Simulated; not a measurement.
Reactions of `C=NB(N)O`.

Program: an electronic-structure code. Geometries: PBE0-D4/def2-TZVP. ΔE: electronic, gas phase. CCSD(T)/CBS is the MP2 limit (def2-TZVPP, def2-QZVPP) plus CCSD(T) − MP2 in def2-TZVPP, frozen cores. This one scheme is used for every species. DFT in def2-TZVPP. def2 core potentials past Kr. For Br, Ga, Te outer-core shells are correlated without core-valence functions, which leaves a few kJ/mol of doubt a bond. Scalar relativity is left out up to krypton. Each species was taken in one conformer, which may not be the lowest.

```csv
reaction,PBE-D4 (eV),CCSD/CBS(def2) (eV),ωB97M-V (eV)
`C=NB(N)O` + `N#CBF` → `N#CB(N)O` + `C=NBF`,-0.76,-0.60,-0.66
`C=NB(N)O` + `O[SiH3]` → `NB(O)O[SiH3]` + `C=N`,-0.64,-0.76,-0.73
`C=NB(N)O` + `FC[TeH]` → `NB(O)[TeH]` + `C=NCF`,-0.08,-0.06,-0.06
`C=NB(N)O` + `C[SiH2]F` → `NB(O)[SiH2]F` + `C=NC`,1.18,1.39,1.40
`C=NB(N)O` + `FC(F)N[SiH3]` → `NB(O)F` + `C=NC(F)N[SiH3]`,-0.97,-1.06,-1.00
`C=NB(N)O` + H–F → `NB(O)F` + `C=N`,-0.83,-0.89,-0.91
`C=NB(N)O` + `[F][Ga]([Br])[Br]` → `C=NB(O)F` + `[NH2][Ga]([Br])[Br]`,-0.15,-0.24,-0.17
`C=NB(N)O` + `BC1C[SiH2]1` → `BB(O)N=C` + `NC1C[SiH2]1`,2.57,2.65,2.70
`C=NB(N)O` + `C1=NC1` → `NBO` + `C=NC1C=N1`,0.62,0.74,0.71
```

Problem. Give the CCSD(T)/CBS values in the same order. (Estimate.)

Solution. The program gave: -0.60, -0.74, -0.06, 1.36, -1.06, -0.86, -0.23, 2.69, 0.70 eV.

Largest T1 diagnostic: 0.015, for `N#CBF`.

Wall times of runs on species here (2 to 13 atoms): PBE-D4/def2-TZVPP single point (26 runs), 0.2 to 4 s each on 2 to 4 threads, plus one NVIDIA H100 GPU for one of the runs; PBE0-D4/def2-TZVP vibrational analysis (23 runs), 1.2 s to 3.2 min each on 2 to 4 threads. They ran on various AMD EPYC, Arm Neoverse and Intel Xeon processors (where recorded). Some hosts and some GPUs were shared, so the times are rough. The program was a development build.
